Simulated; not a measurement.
Results of a calculation; reference values are marked as such.
The rutherfordium ion Rf4+, configuration [Rn] 5f14. Code: a radial shooting solver on a logarithmic mesh with Libxc functionals. Model: Dirac Kohn-Sham, HCTH/407, spin-unpolarised, spherical densities, finite nucleus; Fermi nuclear charge, rms radius 5.95 fm (estimated from 0.836 A^(1/3) + 0.57 fm).

Radial electron density D(r) = 4 pi r^2 rho(r):

r (bohr),D(r) (e/bohr)
0.00239,109.1
0.003213,135.6
0.004285,158.4
0.005761,173.2
0.007684,174.4
0.01033,163.2
0.01378,151.4
0.01853,156.5
0.02471,183.4
0.03295,206.6
0.04431,194.1
0.05909,170.5
0.07945,189.6
0.106,205.4
0.1425,157.0
0.19,142.3
0.2555,155.2
0.3407,97.50
0.4545,59.62
0.611,57.66
0.815,40.26
1.096,22.65
1.461,10.83
1.965,3.079
2.621,0.4577
3.523,0.02463
4.699,0.0003793

D(r) has 5 maxima, at r = 0.00682, 0.0349, 0.0994, 0.238, 0.542 bohr, and minima at 0.0150, 0.0615, 0.173, 0.485 bohr, inside which lie 2.15, 10.74, 30.33, 63.77 electrons.

Cost: the calculation behind this took 0.19 s (wall time) on one thread of Arm Neoverse V2. The host was shared with other jobs.
